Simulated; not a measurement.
Tb XLVII, 19 electrons, occupied as [Ar] 3d1. Calculated with a radial shooting solver on a logarithmic mesh with Libxc functionals: scalar-relativistic Kohn-Sham, exchange-only r2SCAN, spin-polarised, spherical densities, finite nucleus; open shells are filled with parallel spins first (spin-orbit coupling, left out, can overturn this in heavy ions); meta-GGA in the generalised Kohn-Sham scheme; Fermi nuclear charge, rms radius 5.06 fm.

Local quantities along the radius. ELF = 1/(1 + alpha^2) is the electron localisation function; alpha = (tau - tau_W)/tau_unif compares the Pauli kinetic energy density with that of the uniform gas (summed over spins); 4 pi r^2 rho is in e/bohr. tau is taken from the large components.

r (bohr)     ELF    alpha  4 pi r^2 rho
0.0009808  0.999  0.02405         4.260
0.001237   0.999  0.02462         6.200
0.001572   0.999  0.02572         9.056
0.001983   0.999  0.02744         12.91
0.002521   0.999  0.03017         18.37
0.003179   0.999  0.03416         25.35
0.004042   0.998  0.04042         34.56
0.005097   0.998  0.04984         45.31
0.006479   0.996  0.06561         57.76
0.008237   0.991  0.09276         70.24
0.01039    0.981   0.1404         80.32
0.01321    0.947   0.2359         86.31
0.01665    0.849   0.4215         86.38
0.02117    0.618   0.7856         81.67
0.0267     0.389    1.254         77.16
0.03394    0.343    1.383         79.44
0.0428     0.502   0.9951         91.22
0.05441    0.725   0.6164         105.8
0.06917    0.812   0.4810         106.3
0.08724    0.710   0.6385         85.14
0.1109     0.291    1.559         56.02
0.1399     0.195    2.030         45.35
0.1778     0.616   0.7890         52.10
0.2242     0.853   0.4157         49.33
0.285      0.840   0.4364         27.94
0.3595     0.612   0.7964         8.690
0.457      0.129    2.603         1.205
0.5809     0.004    16.48       0.06454
0.7326     0.000    211.2      0.001246

On this mesh the ELF has minima near r = 0.030, 0.12 bohr, which separate the shells, and maxima near 0.069 (0.81), 0.25 (0.87).

Cost: the run behind this needed 0.16 s on one thread of Arm Neoverse N1. The host was shared with other jobs, which can slow a run.
